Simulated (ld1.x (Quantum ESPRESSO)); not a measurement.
## K (Z = 19): ultrasoft pseudisation with PBE, scalar-relativistic reference atom.

* Element: potassium
* Generator: ld1.x (Quantum ESPRESSO) 7.5
* Type: ultrasoft
* Functional: PBE
* Relativity: scalar-relativistic
* Frozen core: [Ne] 3s2
* Valence charge: 7
* Reference configuration: 3p6 4s1 4p0
* Partial waves: 4s (bound): rcut 4.10, rcutus 4.40 bohr; 4s channel at 3.6 Ry: rcut 4.10, rcutus 4.40 bohr; 3p (bound): rcut 2.00, rcutus 2.45 bohr; 4p (bound, empty): rcut 2.00, rcutus 2.45 bohr; 3d channel at 0.3 Ry: rcut 2.45, rcutus 3.30 bohr; 4f channel at -0.05 Ry: rcut 3.20, rcutus 3.90 bohr; 4f channel at 2.5 Ry: rcut 3.20, rcutus 3.90 bohr
* Local potential: all-electron potential smoothed inside 3.40 bohr (lloc = -1)
* Core correction: none
* Augmentation charge: built from norm-conserving waves at rcut, not smoothed further

**Question.** Is a potential produced?

**Answer.** No. ld1.x (Quantum ESPRESSO) 7.5 stopped with "run_pseudo: Errors in PS-KS equation": the pseudo-atom solver did not find the valence states with the expected number of nodes, which is the usual sign of a ghost state. Before that it printed "Warning: n=1, l=0 expected 0 nodes, found 1".

Timing: the calculation behind this lasted 0.54 s of wall time on one thread (processor not recorded).
